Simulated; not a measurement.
Values are calculated unless marked as measured or tabulated.
All-electron atom: U53+ in [Kr] 4d3 (the NIST ground configuration).

Level of theory: Dirac Kohn-Sham, LB94 model potential, spin-unpolarised, spherical densities, finite nucleus; open shells fill j = l - 1/2 first; Fermi nuclear charge, rms radius 5.8571 fm (a radial shooting solver on a logarithmic mesh with Libxc functionals).

Energy parts (hartree):
| part | energy |
|---|---|
| kinetic | 32276.9138 |
| electron-nucleus | -62918.3437 |
| Hartree | 5034.8625 |
(The LB94 potential has no energy functional, so no total or exchange-correlation energy is given.)

Orbitals (lengths in bohr, moments of r in powers of bohr; r(90%) holds 90 % of the orbital's charge):
| orbital | occ. | eigenvalue (hartree) | r(90%) | <r> |
|---|---|---|---|---|
| 1s1/2 | 2 | -4367.114 | 0.0253 | 0.01364 |
| 2s1/2 | 2 | -901.1737 | 0.0892 | 0.05642 |
| 2p1/2 | 2 | -874.2662 | 0.0772 | 0.04563 |
| 2p3/2 | 4 | -732.4892 | 0.0907 | 0.05584 |
| 3s1/2 | 2 | -302.3767 | 0.214 | 0.1455 |
| 3p1/2 | 2 | -290.1276 | 0.206 | 0.1364 |
| 3p3/2 | 4 | -256.6359 | 0.230 | 0.1538 |
| 3d3/2 | 4 | -237.2310 | 0.205 | 0.1325 |
| 3d5/2 | 6 | -230.3629 | 0.211 | 0.1376 |
| 4s1/2 | 2 | -140.6120 | 0.418 | 0.2943 |
| 4p1/2 | 2 | -135.1655 | 0.415 | 0.2892 |
| 4p3/2 | 4 | -124.1960 | 0.451 | 0.3157 |
| 4d3/2 | 3 | -115.7454 | 0.441 | 0.3020 |
| 4d5/2 | 0 | -113.4895 | 0.450 | 0.3092 |

The highest occupied level is 4d3/2 at -3149.6 eV. The density falls to 0.001 e/bohr^3 at r = 0.84 bohr.

Timing: the calculation behind this took 0.2 s (wall time) on one thread (processor not recorded).
